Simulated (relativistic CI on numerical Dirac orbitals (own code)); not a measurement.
# Ra¹⁹⁺: computed level list

Method of calculation: Dirac-Coulomb-Breit CI, orbitals from a KLI potential per configuration, model QED, unscaled Slater integrals (own radial code, finite nucleus).

Configuration list (outside the closed core [Kr] 4d10 4f14): 5s²5p⁶5d, 5s²5p⁶5f, 5s²5p⁵5d², 5s²5p⁶6s, 5s5p⁶5d², 5s²5p⁶5g, 5s²5p⁵5d5f, 5s²5p⁶6p, 5s²5p⁶6d, 5s5p⁶5d5f, 5s²5p⁵5d5g, 5s²5p⁵5d6s, 5s²5p⁶7s, 5p⁶5d³, 5p⁵5d⁴, 5p⁵5d³5f. Double excitations out of closed p, d and f shells are left out; levels of such configurations are missing from the list, as are those of other unlisted configurations, and high levels can miss mixing partners. These lack a partner that the ground configuration has and come out too high: 5s²5p⁵5d5g, 5s²5p⁵5d6s.

The lowest level is 5s²5p⁶5d ²D3/2, with 100 % of that term; Hund's rules for 5s²5p⁶5d give ²D with J = 3/2, in agreement.

| No. | Configuration | Term | J | E (cm⁻¹) | % | Next component (%) | Lifetime (s) |
| --- | --- | --- | --- | --- | --- | --- | --- |
| 1 | 5s²5p⁶5d | ²D | 3/2 | 0 | 100 |  |  |
| 2 | 5s²5p⁶5d | ²D | 5/2 | 61916 | 100 |  | 3.92e-04 |
| 3 | 5s²5p⁵5d² | ⁴D° | 1/2 | 679024 | 89 | 10 ²P° | 1.39e-09 |
| 4 | 5s²5p⁵5d² | ⁴D° | 3/2 | 679768 | 51 | 22 ⁴F° | 2.62e-09 |
| 5 | 5s²5p⁵5d² | ⁴F° | 5/2 | 694316 | 39 | 20 ²D° | 1.10e-09 |
| 6 | 5s²5p⁵5d² | ⁴G° | 7/2 | 703614 | 35 | 29 ²G° | 6.80e-09 |
| 7 | 5s²5p⁵5d² | ⁴D° | 5/2 | 731403 | 45 | 26 ⁴P° | 2.55e-08 |
| 8 | 5s²5p⁵5d² | ⁴P° | 3/2 | 731944 | 33 | 21 ²P° | 1.06e-09 |
| 9 | 5s²5p⁵5d² | ⁴G° | 9/2 | 744959 | 71 | 14 ²G° | 6.35e-04 |
| 10 | 5s²5p⁵5d² | ⁴D° | 7/2 | 745165 | 48 | 33 ⁴F° | 1.06e-09 |
| 11 | 5s²5p⁵5d² | ²D° | 3/2 | 755454 | 39 | 36 ⁴D° | 2.38e-10 |
| 12 | 5s²5p⁵5d² | ⁴P° | 5/2 | 756802 | 40 | 36 ²F° | 1.25e-09 |
| 13 | 5s²5p⁵5d² | ⁴G° | 11/2 | 760850 | 52 | 48 ²H° | 1.67e-02 |
| 14 | 5s²5p⁵5d² | ²G° | 7/2 | 768130 | 46 | 30 ²F° | 1.73e-08 |
| 15 | 5s²5p⁵5d² | ⁴P° | 1/2 | 776101 | 35 | 27 ²S° | 7.16e-09 |
| 16 | 5s²5p⁵5d² | ²F° | 7/2 | 785548 | 39 | 31 ⁴D° | 6.37e-09 |
| 17 | 5s²5p⁵5d² | ²D° | 5/2 | 788575 | 41 | 38 ⁴D° | 2.35e-10 |
| 18 | 5s²5p⁵5d² | ²D° | 3/2 | 794327 | 33 | 27 ⁴S° | 3.21e-09 |
| 19 | 5s²5p⁵5d² | ²G° | 9/2 | 796522 | 52 | 33 ⁴F° | 9.04e-04 |
| 20 | 5s²5p⁵5d² | ²H° | 11/2 | 810786 | 52 | 48 ⁴G° | 2.80e-04 |
| 21 | 5s²5p⁶6s | ²S | 1/2 | 818881 | 100 |  | 5.50e-08 |
| 22 | 5s²5p⁵5d² | ²F° | 5/2 | 819208 | 43 | 22 ²D° | 2.66e-11 |
| 23 | 5s²5p⁵5d² | ²D° | 5/2 | 820443 | 32 | 29 ²F° | 2.22e-11 |
| 24 | 5s²5p⁵5d² | ²F° | 7/2 | 823413 | 44 | 34 ⁴D° | 1.00e-10 |
| 25 | 5s²5p⁵5d² | ²G° | 9/2 | 832965 | 53 | 30 ⁴F° | 1.46e-04 |
| 26 | 5s²5p⁵5d² | ²P° | 1/2 | 842992 | 62 | 20 ²S° | 6.62e-11 |
| 27 | 5s²5p⁵5d² | ²D° | 3/2 | 846677 | 36 | 32 ⁴F° | 3.15e-12 |
| 28 | 5s²5p⁵5d² | ²F° | 7/2 | 873910 | 39 | 25 ⁴D° | 5.82e-11 |
| 29 | 5s²5p⁵5d² | ²P° | 1/2 | 887277 | 58 | 27 ⁴D° | 2.23e-12 |
| 30 | 5s²5p⁵5d² | ²P° | 3/2 | 889667 | 64 | 22 ²D° | 9.24e-10 |

Energies count from the lowest computed level; ° marks odd parity; lifetimes are radiative, by E1, M1, E2, M2, E3 decay to levels of this space only.

The mean weight of the leading LS term, summed over parents, in these 30 levels is 52 %, and that of the leading jj configuration (from the same eigenvectors) 89 %, so jj coupling describes them better and the LS labels are nominal.

At this charge energies of transitions that change n are usually good to better than 1 %, and those within a shell (Δn = 0) to a few per cent.

LS names give the leading component of a level, which can be under half, so a name can repeat, a term be missing and a line seem to break the LS rules.

Time and hardware: the calculation behind this took 2.9 s of wall time on one thread of Intel Xeon Platinum 8375C (Ice Lake). The host was shared with other jobs.
